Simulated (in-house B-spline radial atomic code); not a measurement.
Ionisation energies along the 60-electron series, configuration [Kr] 4d10 4f14, as differences of self-consistent energies. NIST's values go from ground level to ground level; the uncertainty of those that are theory runs from under 0.1 % in few-electron ions to several per cent in heavy many-electron ones. Computed with a radial B-spline atomic code at the basis-set limit: non-relativistic Hartree-Fock, average of the configuration, point nuclei.

For ions that NIST doesn't list, the configuration is carried over from the isoelectronic series.

This level leaves out relativity, spin-orbit splitting included, which matters for heavy ions.

```tsv
ion	configuration after	ionisation energy (eV)	IE/(q+1)² (eV)	-ε less Coulomb ΔSCF (eV)	tabulated value (eV)	tabulated kind	computed minus tabulated (eV)
Pu34+	[Kr] 4d10 4f13	1463.0	1.1943	4.3516	1340	tabulated theory	123
Am35+	[Kr] 4d10 4f13	1539.2	1.1877	4.357	1410	tabulated theory	129
Cm36+	[Kr] 4d10 4f13	1617.2	1.1813	4.3623	1480	tabulated theory	137
Bk37+	[Kr] 4d10 4f13	1696.9	1.1751	4.3676	1550	tabulated theory	147
Cf38+	[Kr] 4d10 4f13	1778.3	1.1692	4.3727	1620	tabulated theory	158
Es39+	[Kr] 4d10 4f13	1861.5	1.1634	4.3777	1690	tabulated theory	171
Fm40+	[Kr] 4d10 4f13	1946.4	1.1579	4.3827	1770	tabulated theory	176
Md41+	[Kr] 4d10 4f13	2033.1	1.1525	4.3875	1840	tabulated theory	193
No42+	[Kr] 4d10 4f13	2121.5	1.1474	4.3923	1920	tabulated theory	201
Lr43+	[Kr] 4d10 4f13	2211.6	1.1424	4.3969	2010	tabulated theory	202
Rf44+	[Kr] 4d10 4f13	2303.5	1.1375	4.4015	-	-	-
Db45+	[Kr] 4d10 4f13	2397.1	1.1328	4.406	-	-	-
Sg46+	[Kr] 4d10 4f13	?	?	?	-	-	-
Bh47+	[Kr] 4d10 4f13	?	?	?	-	-	-
Hs48+	[Kr] 4d10 4f13	2688.3	1.1196	4.4188	-	-	-
Mt49+	[Kr] 4d10 4f13	2788.8	1.1155	4.4229	-	-	-
Ds50+	[Kr] 4d10 4f13	2891.0	1.1115	4.427	-	-	-
Rg51+	[Kr] 4d10 4f13	2995.0	1.1076	4.4309	-	-	-
Cn52+	[Kr] 4d10 4f13	3100.7	1.1038	4.4348	-	-	-
Fl54+	[Kr] 4d10 4f13	?	?	?	-	-	-
Mc55+	[Kr] 4d10 4f13	3428.0	1.0931	4.4459	-	-	-
Lv56+	[Kr] 4d10 4f13	3540.6	1.0898	4.4495	-	-	-
Ts57+	[Kr] 4d10 4f13	3654.9	1.0865	4.453	-	-	-
Og58+	[Kr] 4d10 4f13	3770.9	1.0833	4.4564	-	-	-
```

Problem. Fill in the row of Sg46+.

Solution. ionisation energy (eV): 2492.4; IE/(q+1)² (eV): 1.1283; -ε less Coulomb ΔSCF (eV): 4.4103.

Problem. Fill in the row of Bh47+.

Solution. ionisation energy (eV): 2589.5; IE/(q+1)² (eV): 1.1239; -ε less Coulomb ΔSCF (eV): 4.4146.

Problem. Fill in the row of Fl54+.

Solution. ionisation energy (eV): 3317.2; IE/(q+1)² (eV): 1.0966; -ε less Coulomb ΔSCF (eV): 4.4422.

Cost: 48 timed runs behind this took 0.05 to 0.2 s of wall time each (median 0.08 s), on one thread (processor not recorded).
